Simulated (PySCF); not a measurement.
C2H7OSi, charge +1, multiplicity 1. Atoms are numbered in the order given.

```xyz
11

C      1.5986    -0.8402     0.0372
Si    -0.0035     0.0321    -0.0038
C     -1.6368    -0.7631     0.2307
O      0.1244     1.6089    -0.2765
H      1.7841    -1.2164     1.0599
H      1.5704    -1.7186    -0.6305
H      2.4191    -0.1690    -0.2565
H     -1.8376    -1.4276    -0.6302
H     -2.4573    -0.0357     0.3184
H     -1.6116    -1.4031     1.1301
H     -0.5835     2.2695    -0.3332
```
Charge +1, spin multiplicity 1.

The structure is a stationary point at B3LYP-D3(BJ)/def2-SVP. The multiplicity is an assumed one; no other spin state was optimised. The isomer is the one that the SMILES or the coordinates give; other isomers of the formula were not compared. One conformer was computed; it need not be the lowest.

Level of theory: PBE0/def2-TZVP (PySCF).

ESP charges are fitted to the potential on shells at 1.4 to 2.0 van der Waals radii. Atomic charges (e):

```tsv
atom	meta-Löwdin	ESP fit	Mulliken	IAO
C1	-0.62	-0.74	-0.45	-0.77
Si2	1.36	1.14	0.71	1.52
C3	-0.63	-0.85	-0.46	-0.78
O4	-0.66	-0.60	-0.42	-0.71
H5	0.19	0.25	0.21	0.22
H6	0.19	0.24	0.21	0.22
H7	0.19	0.27	0.21	0.22
H8	0.19	0.28	0.21	0.22
H9	0.18	0.27	0.20	0.21
H10	0.19	0.28	0.21	0.22
H11	0.40	0.47	0.38	0.42
```

Question: Give the Mayer and Wiberg (Löwdin basis) orders of the bonds. (The exact figures need the calculation; the answer reports its results.)

Answer: 
```json
[
 {"bond": "C1–Si2", "Mayer": "1.11", "Wiberg": "1.31"},
 {"bond": "Si2–C3", "Mayer": "1.10", "Wiberg": "1.30"},
 {"bond": "Si2–O4", "Mayer": "1.45", "Wiberg": "1.88"},
 {"bond": "C1–H5", "Mayer": "0.90", "Wiberg": "0.86"},
 {"bond": "C1–H6", "Mayer": "0.90", "Wiberg": "0.86"},
 {"bond": "C1–H7", "Mayer": "0.91", "Wiberg": "0.87"},
 {"bond": "C3–H8", "Mayer": "0.90", "Wiberg": "0.86"},
 {"bond": "C3–H9", "Mayer": "0.92", "Wiberg": "0.88"},
 {"bond": "C3–H10", "Mayer": "0.90", "Wiberg": "0.86"},
 {"bond": "O4–H11", "Mayer": "0.83", "Wiberg": "0.98"}
]
```
